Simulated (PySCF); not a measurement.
# Electronic absorption of ZrCl4(en)

Species: ZrCl4(en), C2H8Cl4N2Zr (singlet state).
SMILES: `[Cl][Zr]1([Cl])([Cl])([Cl])<-[NH2]CC[NH2]->1`

Computed, not measured: TDDFT PBE0/def2-SVPD, vertical, gas phase, core orbitals frozen in the response, def2 core potentials past Kr (PySCF). Geometry: PBE0-D3(BJ)/def2-SVP; no solvent, vibrations or thermal averaging. Spin–orbit coupling is left out.

```csv
state,E (eV),E (hartree),f,symmetry,"main configurations (H = HOMO, L = LUMO)"
S1,5.23,0.1921,0.0007,–,"H→L+1 (86%), H-1→L (12%)"
S2,5.24,0.1927,0.0001,–,H→L+2 (90%)
S3,5.27,0.1938,0.0018,–,"H→L (50%), H-1→L+1 (41%)"
S4,5.29,0.1945,0.0073,B,H-1→L (78%)
S5,5.34,0.1962,0.0001,–,H-2→L (97%)
S6,5.34,0.1964,0.0001,–,H-1→L+2 (95%)
S7,5.40,0.1984,0.0001,–,"H-3→L (55%), H-2→L+1 (42%)"
S8,5.43,0.1996,0.0001,–,H-3→L+1 (96%)
S9,5.50,0.2021,0.038,A,"H-1→L+1 (46%), H→L (31%), H-2→L+2 (10%)"
S10,5.53,0.2031,0.0011,–,"H-4→L (85%), H-2→L+1 (9%)"
```

Triplets (Tamm–Dancoff): T1 4.91 eV, H→L (80%), H-1→L+1 (18%); T2 4.97 eV, H→L+1 (53%), H-1→L (43%); T3 5.16 eV, H-2→L+1 (46%), H-3→L (30%), H→L+2 (16%); T4 5.16 eV, H→L+2 (74%), H-2→L+1 (11%).

The lowest singlet comes at 237 nm (504 kJ/mol) in the ultraviolet; it is very weak; its leading configuration is HOMO→LUMO+1 (86%). The strongest level in the table is S9 at 5.50 eV (225 nm, f = 0.038). S5/S6 lie within about 0.01 eV of each other. For S1 the Löwdin share of zirconium is at most 3% in HOMO and 69% in LUMO+1 (ligand-to-metal charge transfer by this measure); for S9 the Löwdin share of zirconium is at most 5% in HOMO-1 and 69% in LUMO+1 (ligand-to-metal charge transfer by this measure). Of the 10 states listed, 1 reaches f = 0.01 and 5 stay under 0.0005. Orbital energies (eV): HOMO-3 -8.66, HOMO-2 -8.61, HOMO-1 -8.50, HOMO -8.40, LUMO -1.87, LUMO+1 -1.82, LUMO+2 -1.78. Weighted by f, the mean energy of these states is 5.46 eV. Symmetry labels in C2 follow from the direction of the transition dipole and are given only for states with f of 0.002 or more. The window holds the lowest 10 singlets.

Time and hardware: a run of the TDDFT PBE0/def2-SVPD calculation behind this (17 atoms in its input) took 2.2 min of wall time on one thread of Arm Neoverse V2, with a peak memory of 1.5 GiB. The host was shared with other jobs.
